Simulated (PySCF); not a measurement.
An unknown is described by computed data only.

Elements present: B, C and H. Monoisotopic mass: 68.0797 u.

* Rotational structure: rotational constants A, B, C: 14.220, 2.646, 2.558 GHz [PBE0-D3(BJ)/def2-SVP]
* Valence photoelectron: vertical ionisation energy: 10.25 eV [ΔSCF PBE0/def2-SVPD]
* 13C NMR: chemical shifts (computed TMS as zero) by class: 15.5 (1 C), 14.6 (1 C), 10.6 (2 C) ppm [GIAO PBE0/pcSseg-1]
* UV, first state: lowest singlet excitation: 6.12 eV (203 nm, f = 0.001) [TDDFT PBE0/def2-SVPD]
* Polarisability: 62.8 au [PBE0/def2-SVPD]
* XPS: B1s 195.2, C1s 290.0, C1s 290.1, C1s 290.7 (×2) eV [ΔSCF SCAN, pcX-2 on the ionised atom, pcseg-1 elsewhere, spin-free X2C]

The electronic properties come from PySCF, for the isolated species, density fitting. Levels stand in brackets. Geometry: PBE0-D3(BJ)/def2-SVP, one conformer, isolated molecule. NMR classes are plain means over equivalent atoms (diastereotopic ones count apart unless rotation or inversion swaps them), as if these changed places fast.

Q: Which formula fits the mass and the elements?

A: C4H9B (calculated 68.0797). No other formula that holds each of these elements comes within 0.0003 u with a fitting electron parity and a possible valence count.

Q: What is the compound? Reason from the data.

A: Numbering: `[CH3:1][BH:2][CH:3]1[CH2:4][CH2:5]1`. 4 carbons fall into 3 classes; from least to most shielded: ring sp3 carbon bound to boron [C3] (15.5 ppm), chain sp3 carbon bound to boron [C1] (14.6 ppm), three-membered-ring carbon [C4/C5] (10.6 ppm, 2 C). The core levels belong to: B1s 195.2 eV, three-coordinate boron [B2]; C1s 290.0 eV, sp3 carbon bound to boron [C1]; C1s 290.1 eV, sp3 carbon bound to boron [C3]; C1s 290.7 eV, three-membered-ring carbon [C4/C5]. One atom of each topological class was ionised and stands for its class. S1 is mainly HOMO→LUMO (weight 0.95); the largest Löwdin shares of the orbital it empties are 0.24 on a three-membered-ring carbon, 0.22 on a three-membered-ring carbon, 0.16 on an sp3 carbon bound to boron and 0.13 on the three-coordinate boron, of the orbital it fills 0.45 on the three-coordinate boron, 0.13 on an sp3 carbon bound to boron, 0.10 on an sp3 carbon bound to boron and 0.09 on the B–H hydrogen. By its constants the optimised geometry is an asymmetric top. Structure: `CBC1CC1`. Computed isomers that give other values at the same levels: `C=C(C)BC` (13C chemical shifts (computed TMS as zero) by class: 160.3 (1 C), 157.0 (1 C), 23.8 (1 C), 12.5 (1 C) ppm); `BC1CCC1` (rotational constant A: 9.916 GHz; this holds for the one conformer computed); `BCCC=C` (rotational constant A: 19.060 GHz; this holds for the one conformer computed). The assignments are read from this structure; whether some other isomer fits the data as well wasn't checked.

The values belong to the conformer `[CH3:1][BH:2][CH:3]1[CH2:4][CH2:5]1`: C1–B2–C3–C4 153°.

Time and hardware: 7 timed runs behind this (inputs of 14 atoms) took 8 to 87 s of wall time each (median 23 s), on one thread of Arm Neoverse V1 or Arm Neoverse V2. Of these: PBE0/pcSseg-1 NMR shielding (2 runs), 8 to 12 s each; PBE0-D3(BJ)/def2-SVP geometry optimisation (3 runs), 21 to 50 s each; TDDFT PBE0/def2-SVPD, 87 s. The times give a sense of scale, and aren't a controlled comparison. The hosts were shared, so the times are rough.
